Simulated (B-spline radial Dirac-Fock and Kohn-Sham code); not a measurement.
**Kohn-Sham estimates against Dirac-Fock for the levels of Cf⁵⁶⁺**

System: californium as Cf⁵⁶⁺ in the configuration [Kr] 4d6.

The density-functional columns are spherical, spin-unpolarised Dirac-Kohn-Sham results without Breit or QED terms: −ε is minus the orbital energy of the initial state and ΔSCF the difference of two total energies. The reference in the last column comes from relaxed Dirac-Fock hole states (ΔSCF) with Breit and QED corrections and a finite nucleus. All numbers are from an atomic code on a B-spline grid, in eV; a selection of levels is shown. The Kohn-Sham columns are given as differences from the reference. For the 1s level of heavy atoms much of the gap between ΔSCF and the reference is the Breit and QED part, -924.2 eV here; for other levels the error of the functional can be larger.

```
level  LDA −ε − DF  LDA ΔSCF − DF  Dirac-Fock
   1s        +33.0         +928.2    138019.2
   2s       -217.3          -14.2     29094.9
2p1/2       -131.0         +127.0     28186.2
2p3/2       -188.9          +11.1     22980.3
   3s       -144.7          -63.1      9752.1
3p1/2       -115.4          -28.2      9347.8
3p3/2       -115.7          -39.4      8086.2
3d3/2        -86.2           +2.2      7474.2
3d5/2        -90.0           -4.9      7229.8
   4s        -66.1          -23.4      4457.1
4p1/2        -46.4           -2.9      4267.6
4p3/2        -49.3           -9.8      3857.0
   4d        -35.8           +4.8      3535.2
```

Values without a named source are computed, but for edge energies of neutral atoms, which are taken from tables.
